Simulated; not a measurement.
Rn4+, configuration [Hg] 6p1.75 5f0.25 (fractional occupations, a model configuration). All-electron calculation, Dirac Kohn-Sham, exchange-only PBE, spin-unpolarised, spherical densities, finite nucleus; open shells fill j = l - 1/2 first; Fermi nuclear charge, rms radius 5.6915 fm. Program: a radial shooting solver on a logarithmic mesh with Libxc functionals.

X-ray form factor f0, the Fourier transform of the density (f0(0) = 82):

| sin(theta)/lambda (1/angstrom) | f0 (electrons) |
|---|---|
| 0.05 | 81.243 |
| 0.1 | 79.118 |
| 0.15 | 75.999 |
| 0.2 | 72.320 |
| 0.25 | 68.453 |
| 0.3 | 64.645 |
| 0.4 | 57.654 |
| 0.5 | 51.658 |
| 0.6 | 46.573 |
| 0.8 | 38.534 |
| 1 | 32.393 |
| 1.25 | 26.325 |
| 1.5 | 21.697 |
| 2 | 16.164 |

Timing: the run behind this needed 0.2 s of wall time on one thread (processor not recorded).
